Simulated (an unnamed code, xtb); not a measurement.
# Two isomers of C3H9FSeSi

Structure I: `CC(C)([SeH])[SiH2]F`, a singlet. Structure II: `C[C@H]([SeH])C[SiH2]F`, a singlet. Both are isolated molecules in the gas phase, relaxed with B3LYP-D3(BJ)/def2-SVP; the shapes shown needn't be the lowest conformers.

I (Å):

```tsv
atom	x (Å)	y (Å)	z (Å)
C	-2.2190	1.0704	0.4667
C	-0.9275	0.2468	0.3801
C	-1.2032	-1.1706	-0.1381
F	-1.1859	-0.5986	3.0654
Se	0.4060	1.1699	-0.8011
Si	-0.1136	0.1548	2.0876
H	-2.7112	1.1308	-0.5184
H	-2.9271	0.5936	1.1662
H	-2.0295	2.0972	0.8125
H	-0.2803	-1.7620	-0.2290
H	-1.8881	-1.6988	0.5475
H	-1.6829	-1.1377	-1.1307
H	-0.4661	1.0939	-1.9915
H	1.1268	-0.6624	2.0538
H	0.1374	1.5099	2.6425
```

II (Å):

```xyz
15

C     2.2536   -0.0590   -1.0148
C     0.9477    0.3380   -1.6991
C    -0.2433    0.4063   -0.7375
F     0.3579   -1.8946    0.9074
Se    1.1601    2.0334   -2.7354
Si   -0.8145   -1.2364   -0.0264
H     3.0791   -0.1223   -1.7372
H     2.5301    0.6822   -0.2472
H     2.1496   -1.0315   -0.5072
H     0.7244   -0.3776   -2.5082
H     1.4590    2.8514   -1.5420
H    -0.0209    1.0958    0.0968
H    -1.1248    0.8291   -1.2513
H    -1.1083   -2.2097   -1.1145
H    -2.0107   -1.0325    0.8347
```

Quicker runs give these differences E(II) − E(I): GFN2-xTB −1.62 kcal/mol; HF/STO-3G −2.43 kcal/mol (at GFN2-xTB geometries); r2SCAN-D4/def2-SVP −0.73 kcal/mol (at GFN2-xTB geometries).

Task: Estimate E(II) − E(I) at the level CCSD(T)/def2-SVP + ΔMP2/def2-TZVPP.

Result: Too close to call at this level: CCSD(T)/def2-SVP + ΔMP2/def2-TZVPP gives E(II) − E(I) = −0.05 kcal/mol.

The same difference at several levels:

```
                             level               geometry  E(II) − E(I) (kcal/mol)  departure from the last row (kcal/mol)  job, with rough time for the two
                          GFN2-xTB               GFN2-xTB                     −1.62                                   −1.57                      optimisation
                         HF/STO-3G               GFN2-xTB                     −2.43                                   −2.38              single point, 0.48 s
                r2SCAN-D4/def2-SVP               GFN2-xTB                     −0.73                                   −0.68                 single point, 4 s
             B3LYP-D3(BJ)/def2-SVP  B3LYP-D3(BJ)/def2-SVP                     −1.28                                   −1.23                optimisation, 48 s
                       HF/def2-SVP  B3LYP-D3(BJ)/def2-SVP                     −2.43                                   −2.38           part of the CCSD(T) run
                      MP2/def2-SVP  B3LYP-D3(BJ)/def2-SVP                     −0.05                                    0.00           part of the CCSD(T) run
                  CCSD(T)/def2-SVP  B3LYP-D3(BJ)/def2-SVP                     −0.48                                   −0.43                      single point
CCSD(T)/def2-SVP + ΔMP2/def2-TZVPP  B3LYP-D3(BJ)/def2-SVP                     −0.05                                                        single point, 81 s
```

As drawn, both hold the same kinds of bond in the same numbers. Structure I has 2 methyl groups, II 1.

The largest departure from CCSD(T)/def2-SVP + ΔMP2/def2-TZVPP is that of HF/def2-SVP, 2.38 kcal/mol. The last row adds to CCSD(T) the change of the MP2 difference between the two basis sets, here +0.43 kcal/mol.

With thermal terms from frequencies at re-optimised GFN2-xTB minima (ideal gas, soft modes damped towards free rotors, one conformer each, 298.15 K, 1 atm): the zero-point term adds +0.31 kcal/mol; ΔH is +0.11 and ΔG +0.04 kcal/mol.

The correlated steps freeze 18 core orbitals; the filled d shell of Se is correlated, in a basis made for valence electrons. Mirror images aren't counted in ΔG. Run with the unnamed code, xtb 6.7.1; the last row on 4 threads of Arm Neoverse V2 on a shared host.

Wall-clock times with 15 atoms in the input: unnamed code (10 runs), 0.24 to 33 s each. They ran on 4 threads of Arm Neoverse V2. The times give a sense of scale. The machines were shared, and the unnamed code was a development build.
